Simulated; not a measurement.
## Nudged elastic band run: CH6GaNSSi

Input file:

```yaml
crystal:
  periodic: [false, false, false]
  atoms:
    - { symbol: Ga, position_ang: [-0.511288, 0.292847, 1.900591] }
    - { symbol: "N", position_ang: [-0.045914, -0.020414, 0.169751] }
    - { symbol: C, position_ang: [0.04011, -1.300685, -0.508499] }
    - { symbol: S, position_ang: [0.551352, -0.826054, -2.23304] }
    - { symbol: Si, position_ang: [0.408048, 1.027985, -1.159894] }
    - { symbol: H, position_ang: [-0.502074, 1.803634, 2.292816] }
    - { symbol: H, position_ang: [-0.86069, -0.952151, 2.775161] }
    - { symbol: H, position_ang: [-0.929321, -1.84966, -0.55449] }
    - { symbol: H, position_ang: [0.808258, -1.984757, -0.078061] }
    - { symbol: H, position_ang: [1.689476, 1.806728, -0.980273] }
    - { symbol: H, position_ang: [-0.647968, 2.002526, -1.624063] }
basis:
  gaussian: { orbitals: def2-SVP }
hamiltonian:
  xc: lda
neb:
  order_check: false
  images: 5
  f_tol: 0.03
  max_iterations: 60
  final_atoms:
    - { symbol: Ga, position_ang: [-0.42708674, 0.36083079, 2.01910785] }
    - { symbol: "N", position_ang: [-0.32538237, 0.28593796, 0.20580492] }
    - { symbol: C, position_ang: [0.0278311, -0.84706547, -0.54932995] }
    - { symbol: S, position_ang: [1.22548572, -0.22391495, -1.85180721] }
    - { symbol: Si, position_ang: [-0.28495624, 1.65923213, -0.99699016] }
    - { symbol: H, position_ang: [-0.75943502, 1.75981672, 2.61604797] }
    - { symbol: H, position_ang: [-0.18327933, -1.00489516, 2.74300156] }
    - { symbol: H, position_ang: [-0.79884025, -1.23641876, -1.19931685] }
    - { symbol: H, position_ang: [0.48354731, -1.69553411, 0.01421366] }
    - { symbol: H, position_ang: [2.25373079, 0.01572838, -0.97447335] }
    - { symbol: H, position_ang: [-1.21162596, 0.92628148, -2.02625945] }
  initial_path:
    images:
      - { positions_ang: [[-0.511288, 0.292847, 1.900591], [-0.045914, -0.020414, 0.169751], [0.04011, -1.300685, -0.508499], [0.551352, -0.826054, -2.23304], [0.408048, 1.027985, -1.159894], [-0.502074, 1.803634, 2.292816], [-0.86069, -0.952151, 2.775161], [-0.929321, -1.84966, -0.55449], [0.808258, -1.984757, -0.078061], [1.689476, 1.806728, -0.980273], [-0.647968, 2.002526, -1.624063]] }
      - { positions_ang: [[-0.55543238, 0.27265503, 1.92667116], [-0.03447654, 0.0554873, 0.19533886], [0.07679777, -1.22877905, -0.4752709], [0.60027404, -0.7441327, -2.17963284], [0.42174423, 1.11384978, -1.11753276], [-0.59996683, 1.73096704, 2.4368891], [-0.90471865, -1.01957079, 2.71574842], [-0.88059235, -1.78498205, -0.5299171], [0.84513896, -1.89376296, -0.03261952], [1.67788791, 1.46323084, -1.33817298], [-0.64666716, 2.03503656, -1.60150245]] }
      - { positions_ang: [[-0.59957675, 0.25246306, 1.95275132], [-0.02303907, 0.1313886, 0.22092672], [0.11348555, -1.1568731, -0.4420428], [0.64919608, -0.66221141, -2.12622568], [0.43544045, 1.19971456, -1.07517152], [-0.69785966, 1.65830008, 2.58096221], [-0.9487473, -1.08699058, 2.65633584], [-0.83186371, -1.7203041, -0.5053442], [0.88201992, -1.80276892, 0.01282195], [1.66629981, 1.11973368, -1.69607295], [-0.64536632, 2.06754712, -1.57894189]] }
      - { positions_ang: [[-0.64372113, 0.23227109, 1.97883148], [-0.01160161, 0.2072899, 0.24651457], [0.15017332, -1.08496715, -0.4088147], [0.69811812, -0.58029011, -2.07281852], [0.44913668, 1.28557934, -1.03281027], [-0.79575249, 1.58563312, 2.72503531], [-0.99277595, -1.15441036, 2.59692326], [-0.78313506, -1.65562615, -0.48077129], [0.91890087, -1.71177487, 0.05826343], [1.65471172, 0.77623652, -2.05397293], [-0.64406547, 2.10005768, -1.55638134]] }
      - { positions_ang: [[-0.57150967, 0.27512433, 1.99225694], [-0.1161952, 0.23350592, 0.23294469], [0.10939258, -1.00566659, -0.45565312], [0.87390732, -0.46149839, -1.99914808], [0.20443904, 1.41013027, -1.02087024], [-0.78364667, 1.64369432, 2.6887062], [-0.72294374, -1.10457196, 2.64561602], [-0.78837013, -1.51589036, -0.72028648], [0.77378302, -1.70636129, 0.04358017], [1.85438475, 0.5227338, -1.69413973], [-0.8332523, 1.70879895, -1.71300737]] }
      - { positions_ang: [[-0.4992982, 0.31797756, 2.00568239], [-0.22078879, 0.25972194, 0.21937481], [0.06861184, -0.92636603, -0.50249153], [1.04969652, -0.34270667, -1.92547764], [-0.0402586, 1.5346812, -1.0089302], [-0.77154084, 1.70175552, 2.65237708], [-0.45311154, -1.05473356, 2.69430879], [-0.79360519, -1.37615456, -0.95980166], [0.62866516, -1.7009477, 0.02889692], [2.05405777, 0.26923109, -1.33430654], [-1.02243913, 1.31754021, -1.86963341]] }
      - { positions_ang: [[-0.42708674, 0.36083079, 2.01910785], [-0.32538237, 0.28593796, 0.20580492], [0.0278311, -0.84706547, -0.54932995], [1.22548572, -0.22391495, -1.85180721], [-0.28495624, 1.65923213, -0.99699016], [-0.75943502, 1.75981672, 2.61604797], [-0.18327933, -1.00489516, 2.74300156], [-0.79884025, -1.23641876, -1.19931685], [0.48354731, -1.69553411, 0.01421366], [2.25373079, 0.01572838, -0.97447335], [-1.21162596, 0.92628148, -2.02625945]] }
```

Launched with:

```bash
$ dft run input.yaml --threads 2 --pin off --max-ram 3072MiB --backend cpu --events-out ev --progress --plain --runs-dir out
```

Output, in part (warnings, iteration lines, the closing report on the highest movable image, with atoms numbered from 0):

```
NEB end point (image 0): max|allowed force component| = 1.606e-2 eV/Å (the criterion of neb.relax_end_points is 1.000e-2)
NEB end point (image 6): max|allowed force component| = 1.486e-2 eV/Å (the criterion of neb.relax_end_points is 1.000e-2)
NEB iter   1: max|band force component| = 5.666e0 eV/Å  barrier→ = 3.6470 eV  barrier← = 2.1867 eV  Δτ_max = 0.2000 Å  (213 SCF iters)
NEB iter   2: max|band force component| = 2.503e0 eV/Å  barrier→ = 2.4790 eV  barrier← = 1.0187 eV  Δτ_max = 0.1997 Å  (159 SCF iters)
NEB iter   3: max|band force component| = 8.305e-1 eV/Å  barrier→ = 2.2419 eV  barrier← = 0.7816 eV  Δτ_max = 0.1945 Å  (154 SCF iters)
NEB iter   4: max|band force component| = 5.970e-1 eV/Å  barrier→ = 2.2799 eV  barrier← = 0.8196 eV  Δτ_max = 0.1971 Å  (162 SCF iters)
NEB iter   5: max|band force component| = 4.693e-1 eV/Å  barrier→ = 2.2529 eV  barrier← = 0.7926 eV  CI = image 3  Δτ_max = 0.1095 Å  (170 SCF iters)
NEB iter   6: max|band force component| = 3.346e-1 eV/Å  barrier→ = 2.2307 eV  barrier← = 0.7704 eV  CI = image 3  Δτ_max = 0.0546 Å  (153 SCF iters)
NEB iter   7: max|band force component| = 1.441e-1 eV/Å  barrier→ = 2.2247 eV  barrier← = 0.7644 eV  CI = image 3  Δτ_max = 0.0240 Å  (160 SCF iters)
NEB iter   8: max|band force component| = 6.656e-2 eV/Å  barrier→ = 2.2212 eV  barrier← = 0.7609 eV  CI = image 3  Δτ_max = 0.0276 Å  (158 SCF iters)
NEB iter   9: max|band force component| = 1.268e-1 eV/Å  barrier→ = 2.2188 eV  barrier← = 0.7585 eV  CI = image 3  Δτ_max = 0.0138 Å  (157 SCF iters)
NEB iter  10: max|band force component| = 4.405e-2 eV/Å  barrier→ = 2.2177 eV  barrier← = 0.7575 eV  CI = image 3  Δτ_max = 0.0276 Å  (158 SCF iters)
NEB iter  11: max|band force component| = 2.851e-2 eV/Å  barrier→ = 2.2164 eV  barrier← = 0.7561 eV  CI = image 3  Δτ_max = 0.0275 Å  (157 SCF iters)
NEB iter  12: max|band force component| = 1.163e-1 eV/Å  barrier→ = 2.2158 eV  barrier← = 0.7555 eV  CI = image 3  Δτ_max = 0.0138 Å  (33 SCF iters)
NEB iter  13: max|band force component| = 1.179e-1 eV/Å  barrier→ = 2.2156 eV  barrier← = 0.7553 eV  CI = image 3  Δτ_max = 0.0276 Å  (159 SCF iters)
NEB iter  14: max|band force component| = 1.058e-1 eV/Å  barrier→ = 2.2153 eV  barrier← = 0.7551 eV  CI = image 3  Δτ_max = 0.0266 Å  (158 SCF iters)
NEB iter  15: max|band force component| = 4.987e-2 eV/Å  barrier→ = 2.2153 eV  barrier← = 0.7550 eV  CI = image 3  Δτ_max = 0.0085 Å  (160 SCF iters)
NEB iter  16: max|band force component| = 2.062e-2 eV/Å  barrier→ = 2.2151 eV  barrier← = 0.7549 eV  CI = image 3  Δτ_max = 0.0100 Å  (163 SCF iters)
NEB iter  17: max|band force component| = 4.090e-2 eV/Å  barrier→ = 2.2150 eV  barrier← = 0.7547 eV  CI = image 3  Δτ_max = 0.0275 Å  (33 SCF iters)
NEB iter  18: max|band force component| = 3.983e-2 eV/Å  barrier→ = 2.2149 eV  barrier← = 0.7546 eV  CI = image 3  Δτ_max = 0.0205 Å  (159 SCF iters)
NEB iter  19: max|band force component| = 2.917e-2 eV/Å  barrier→ = 2.2148 eV  barrier← = 0.7545 eV  CI = image 3  Δτ_max = 0.0000 Å  (316 SCF iters)
Total energy: -73525.54769471 eV, -2702.0140403743 hartree
Atom 0 at    -0.480978     0.246461     1.993607 Å, force    -0.003342     0.000299     0.007552 eV/Å
Atom 1 at    -0.154134     0.109186     0.213118 Å, force     0.003829     0.010715    -0.010083 eV/Å
Atom 2 at     0.054685    -1.081931    -0.546994 Å, force    -0.003107    -0.007738    -0.002800 eV/Å
Atom 3 at     0.962822    -0.578466    -2.096560 Å, force    -0.001831     0.000949    -0.001504 eV/Å
Atom 4 at     0.306406     1.452446    -0.875836 Å, force    -0.001230    -0.006410     0.005424 eV/Å
Atom 5 at    -0.578657     1.729791     2.472867 Å, force    -0.000780    -0.000047    -0.000563 eV/Å
Atom 6 at    -0.633214    -1.079637     2.801038 Å, force    -0.000101     0.000482    -0.000106 eV/Å
Atom 7 at    -0.889368    -1.546714    -0.927785 Å, force     0.003071     0.000227     0.002690 eV/Å
Atom 8 at     0.627084    -1.872408    -0.007332 Å, force     0.001922     0.000699    -0.000780 eV/Å
Atom 9 at     1.703225     0.723946    -1.339741 Å, force     0.001758    -0.000908    -0.000640 eV/Å
Atom 10 at    -0.917882     1.897325    -1.686383 Å, force    -0.000189     0.001732     0.000810 eV/Å
Dipole moment:    -0.072672    -0.166741     0.112184 e Å
```

The run converged. The band force fell under the threshold earlier too, but the program's further tests of the path sent the band on. A vibrational analysis at the climbing image gives one clearly imaginary mode, 774i cm⁻¹: a first-order saddle point. The orbitals stay closed-shell, which can raise the energy where a bond breaks towards radicals; this wasn't checked here.

Final band (atoms are numbered from 1 in the order of the input):

```
image  path coordinate (Å)  energy (kJ/mol)  Si5–H10 (Å)  S4–H10 (Å)
    0                 0.00              0.0         1.51        3.13
    1                 0.57             21.4         1.49        2.79
    2                 1.14            133.6         1.49        2.23
    3                 1.71            213.7         1.64        1.68
    4                 2.40            179.7         2.32        1.38
    5                 3.08            146.7         2.88        1.37
    6                 3.77            140.9         3.02        1.37
```

Time of the run: 2.5 min on 2 threads of Arm Neoverse V2, with other jobs on the host, peak memory 0.19 GiB.
